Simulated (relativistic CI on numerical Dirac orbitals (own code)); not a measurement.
Level scheme of Rn41+

Method of calculation: Dirac-Coulomb-Breit CI, KLI orbitals optimised for each configuration, a model potential for QED, unscaled Slater integrals (own radial code, finite nucleus).

Configuration list (outside the closed core [Ar] 3d10): 4s2 4p6 4d9, 4s2 4p6 4d8 4f, 4s2 4p5 4d10, 4s 4p6 4d10, 4s2 4p5 4d9 4f, 4s 4p6 4d9 4f, 4s2 4p6 4d8 5s, 4s2 4p6 4d7 4f 5s, 4s2 4p6 4d8 5p, 4s2 4p6 4d8 5d, 4s2 4p5 4d9 5s. Double excitations out of closed p, d and f shells are left out; levels of such configurations are missing from the list, as are those of other unlisted configurations, and high levels can miss mixing partners.

The lowest level is 4s2 4p6 4d9 2D_5/2, with 100 % of that term; Hund's rules for 4s2 4p6 4d9 give 2D with J = 5/2, in agreement.

```tsv
No.	Configuration	Term	J	E (eV)	%	Landé g
1	4s2 4p6 4d9	2D	5/2	0.000	100	1.194
2	4s2 4p6 4d9	2D	3/2	38.216	100	0.793
3	4s2 4p5 4d10	2P°	3/2	248.783	31	1.442
4	4d8(3F) 4f	4F°	5/2	249.527	29	1.136
5	4d8(3F) 4f	4F°	7/2	251.465	46	1.180
6	4d8(3F) 4f	2I°	13/2	254.929	42	1.071
7	4d8(1D) 4f	2F°	5/2	255.515	37	1.124
8	4d8(3F) 4f	4G°	9/2	255.580	36	1.141
9	4s2 4p5 4d10	2P°	3/2	255.732	39	1.256
10	4d8(3F) 4f	4H°	11/2	257.467	40	1.110
11	4d8(1D) 4f	2G°	7/2	259.709	30	1.110
12	4d8(1D) 4f	2D°	3/2	260.580	48	0.938
13	4d8(3F) 4f	4I°	15/2	262.599	85	1.174
14	4d8(1G) 4f	2P°	1/2	262.766	46	1.259
15	4d8(1D) 4f	2H°	9/2	262.975	37	1.055
16	4d8(3F) 4f	2G°	9/2	263.928	50	1.108
17	4d8(1D) 4f	2P°	1/2	264.260	51	0.445
18	4d8(3F) 4f	4H°	13/2	265.223	70	1.177
19	4d8(3F) 4f	2F°	7/2	267.700	45	1.107
20	4d8(1D) 4f	2H°	11/2	268.386	45	1.151
21	4d8(1S) 4f	2F°	5/2	270.755	39	1.018
22	4d8(1D) 4f	2G°	9/2	272.912	43	1.142
23	4d8(3F) 4f	4G°	11/2	275.643	48	1.156
24	4d8(1G) 4f	2D°	3/2	275.763	21	1.334
25	4d8(3P) 4f	2D°	5/2	276.634	33	1.013
26	4d8(1D) 4f	2P°	3/2	277.479	37	1.184
27	4d8(3F) 4f	4G°	7/2	278.675	34	1.061
28	4d8(3F) 4f	4F°	5/2	279.899	27	1.100
29	4d8(1S) 4f	2F°	7/2	284.123	45	1.153
30	4d8(3P) 4f	4F°	3/2	285.324	78	0.520
31	4d8(3F) 4f	4D°	1/2	288.665	47	1.128
32	4d8(3P) 4f	4F°	5/2	289.256	38	0.902
33	4d8(3F) 4f	4D°	3/2	291.599	39	1.091
34	4d8(3F) 4f	4I°	11/2	291.681	61	0.971
35	4d8(3F) 4f	4H°	9/2	292.295	45	1.020
36	4d8(3F) 4f	4H°	7/2	293.059	32	0.931
37	4d8(1G) 4f	2K°	13/2	294.555	79	0.961
38	4d8(3P) 4f	2G°	9/2	296.607	34	1.003
39	4d8(1G) 4f	2D°	5/2	296.752	42	1.071
40	4d8(3P) 4f	4D°	1/2	297.403	55	1.037
41	4d8(1G) 4f	2F°	7/2	299.034	48	1.096
42	4d8(3P) 4f	4F°	9/2	299.100	40	1.191
43	4d8(3F) 4f	2S°	1/2	300.819	37	1.252
44	4d8(3F) 4f	4I°	13/2	301.092	53	1.110
45	4d8(3F) 4f	2G°	7/2	301.655	30	1.044
```

Energies count from the lowest computed level; ° marks odd parity. Percentages are summed over parent terms; the parents shown are those of the largest component, closed shells are left out there.

The mean weight of the leading LS term, summed over parents, in these 45 levels is 47 %, and that of the leading jj configuration (from the same eigenvectors) 85 %, so jj coupling describes them better and the LS labels are nominal.

At this charge energies of transitions that change n are usually good to better than 1 %, and those within a shell (Δn = 0) to a few per cent.

LS names give the leading component of a level, which can be under half, so a name can repeat, a term be missing and a line seem to break the LS rules.

The run behind this took 1.3 s on one thread of Arm Neoverse N1. The host was shared with other jobs.
